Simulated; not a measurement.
Harmonic frequencies (cm⁻¹) at PBE0-D4/def2-TZVP from the program: 38, 83, 125, 153, 295, 315, 331, 343, 435, 510, 526, 578, 626, 695, 718, 742, 853, 940, 1928, 1954, 2202, 2231, 2608, 2712.

Each molecule was computed in one conformer, which needn't be the lowest.

(1) Which molecule is it?
A. `ClC1=[CH][InH][CH2]1`
B. `COC(=O)[SiH3]`
C. `FB1CS[SiH2]1`
D. `S[SiH2][SnH2][SH]`

## Answers

(1) D.

Wall-clock times of runs on species here: PBE0-D4/def2-TZVP vibrational analysis (4 runs), 66 s to 3.5 min each. They ran on 4 threads of various AMD EPYC, Arm Neoverse and Intel Xeon processors. Shared hosts; development build.
